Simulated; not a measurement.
Single points on trans-PdBr2(phosphinine)2 (C10H10Br2P2Pd).

```yaml
crystal:
  periodic: [false, false, false]
  atoms:
    - {symbol: Br, position_ang: [0.956206, -0.413790, 2.241378]}
    - {symbol: Br, position_ang: [-0.953278, 0.416040, -2.238691]}
    - {symbol: C, position_ang: [2.383279, 2.543277, 0.981747]}
    - {symbol: C, position_ang: [3.105926, 3.718824, 0.745215]}
    - {symbol: C, position_ang: [3.020028, 4.470077, -0.439923]}
    - {symbol: C, position_ang: [2.190789, 4.113105, -1.517585]}
    - {symbol: C, position_ang: [1.366572, 2.981602, -1.530653]}
    - {symbol: C, position_ang: [-1.435766, -2.933157, 1.563913]}
    - {symbol: C, position_ang: [-2.264490, -4.061477, 1.551954]}
    - {symbol: C, position_ang: [-3.030039, -4.463261, 0.443373]}
    - {symbol: C, position_ang: [-3.042369, -3.763865, -0.776300]}
    - {symbol: C, position_ang: [-2.303067, -2.600213, -1.019639]}
    - {symbol: P, position_ang: [1.289137, 1.886751, -0.190219]}
    - {symbol: P, position_ang: [-1.273910, -1.898142, 0.184006]}
    - {symbol: Pd, position_ang: [0.012262, -0.009825, -0.005436]}
    - {symbol: H, position_ang: [2.485937, 1.989525, 1.927759]}
    - {symbol: H, position_ang: [3.783227, 4.074668, 1.539409]}
    - {symbol: H, position_ang: [3.630862, 5.381324, -0.528171]}
    - {symbol: H, position_ang: [2.186704, 4.762370, -2.408874]}
    - {symbol: H, position_ang: [0.733690, 2.745111, -2.399928]}
    - {symbol: H, position_ang: [-0.851731, -2.662224, 2.456948]}
    - {symbol: H, position_ang: [-2.317373, -4.670487, 2.469921]}
    - {symbol: H, position_ang: [-3.649505, -5.368343, 0.534787]}
    - {symbol: H, position_ang: [-3.672854, -4.152480, -1.593268]}
    - {symbol: H, position_ang: [-2.350217, -2.085430, -1.991732]}
basis:
  gaussian: {orbitals: def2-TZVP, fitting: {mean_field: def2-universal-jkfit}, initial_orbitals: start.molden}
hamiltonian: {xc: {name: r2SCAN0}, dispersion: d4}
scf: {omitted_lower_state_checks: [starts]}
output: {orbitals: {seedname: orbitals}}
```

The file start.molden holds the orbitals of an earlier run on this structure, at another level or in another basis.

```sh
$ dft run in.yaml --threads 2 --pin off --events-out ev --progress --plain --max-ram 22528MiB --backend cuda --devices 0, --max-vram 18GiB
```

Output, abridged:

```
Functional definition: r2SCAN0
1973 factors; integrals over basis functions are off by at most 3.1e-1 eV
mean field evaluation 1: about -172681.5383 eV, gradient 1.3e1 eV
mean field evaluation 2: about -172681.6395 eV, gradient 1.2e-1 eV
mean field evaluation 4: about -172681.6545 eV, gradient 2.0e-4 eV
mean field -172681.65451478 eV, -6345.9337555887 hartree, gradient 1.4e-5 eV, S^2 0.000000; 0 other end points of the search recorded, 0 dependent functions left out
reference -172681.65453087 eV, -6345.9337561802 hartree; 94, 94 occupied and 486, 486 virtual orbitals, 1973 factors
Total energy: -172682.03207763 eV, -6345.9476307676 hartree
Checks for a lower state left out: starts
```

Hardware: 2 threads of AMD EPYC 7R13 on a shared host and a share (18 GiB) of an NVIDIA H100 80GB HBM3. Wall time 6 s, peak host memory 1.1 GiB.

As the first input, with `gaussian: {orbitals: STO-3G}`, `hamiltonian: {xc: hf}` (abridged; 1.6 s):

```
Functional definition: HF
mean field -300208.67637334 eV, -11032.4653679710 hartree, gradient 2.2e-5 eV, S^2 0.000000
Total energy: -300208.67637334 eV, -11032.4653679710 hartree
Checks for a lower state left out: starts
```

As the first input, with `hamiltonian: {xc: pbe, dispersion: d4}`, `output: {forces: true, orbitals: {seedname: orbitals}}` (abridged; 6 s):

```
Functional definition: PBE
mean field -172649.20792068 eV, -6344.7413652486 hartree, gradient 1.1e-5 eV, S^2 0.000000
Total energy: -172650.40522101 eV, -6344.7853652244 hartree
Atom 0 force    -0.041096    -0.008416    -0.090386 eV/Å
Atom 1 force     0.048518    -0.016653     0.079738 eV/Å
Atom 2 force     0.000019     0.009319    -0.023012 eV/Å
Atom 3 force    -0.021616    -0.017710    -0.012934 eV/Å
Atom 4 force    -0.030959    -0.043758     0.003399 eV/Å
Atom 5 force    -0.006002    -0.020457     0.016577 eV/Å
Atom 6 force     0.012901    -0.003755     0.019036 eV/Å
Atom 7 force    -0.002043    -0.000304    -0.022819 eV/Å
Atom 8 force     0.006321     0.021713    -0.015620 eV/Å
Atom 9 force     0.030109     0.046861    -0.007608 eV/Å
Atom 10 force     0.019114     0.014858     0.019525 eV/Å
Atom 11 force     0.003451    -0.009713     0.017719 eV/Å
Atom 12 force     0.135930     0.207034    -0.020914 eV/Å
Atom 13 force    -0.139155    -0.205047     0.027379 eV/Å
Atom 14 force    -0.016564     0.025755     0.015080 eV/Å
Atom 15 force    -0.018837     0.186731    -0.288932 eV/Å
Atom 16 force    -0.186555    -0.095983    -0.221430 eV/Å
Atom 17 force    -0.173444    -0.258683     0.024783 eV/Å
Atom 18 force     0.003966    -0.175729     0.246464 eV/Å
Atom 19 force     0.202328     0.090473     0.260087 eV/Å
Atom 20 force    -0.187386    -0.098866    -0.264717 eV/Å
Atom 21 force     0.012427     0.167759    -0.258959 eV/Å
Atom 22 force     0.175795     0.257025    -0.026680 eV/Å
Atom 23 force     0.171793     0.103158     0.227672 eV/Å
Atom 24 force     0.000986    -0.175613     0.296549 eV/Å
Dipole moment:    -0.001801     0.000100    -0.000432 e Å
Checks for a lower state left out: starts
```

First input, but with `hamiltonian: {xc: pbe0, dispersion: d4}` (abridged; 4.9 s):

```
Functional definition: PBE0
mean field -172655.29913144 eV, -6344.9652131154 hartree, gradient 1.1e-5 eV, S^2 0.000000
Total energy: -172656.33809457 eV, -6345.0033943062 hartree
Checks for a lower state left out: starts
```

The first input with `hamiltonian: {xc: r2scan, dispersion: d4}` (abridged; 5.5 s):

```
Functional definition: r2SCAN
mean field -172685.01250634 eV, -6346.0571595026 hartree, gradient 1.2e-5 eV, S^2 0.000000
Total energy: -172685.32641113 eV, -6346.0686952906 hartree
Checks for a lower state left out: starts
```

Geometry: PBE-D4/def2-SVP.

In the def2 sets Pd takes a core potential, while STO-3G treats all electrons; there is no spin–orbit coupling. Single mean-field runs in def2-TZVP are fitted with def2-universal-jkfit. The restricted singlet is unstable towards broken spin symmetry in Hartree–Fock (as tested in another run); at r2SCAN0-D4/def2-TZVP, HF/STO-3G, PBE-D4/def2-TZVP, PBE0-D4/def2-TZVP and others this wasn't settled.
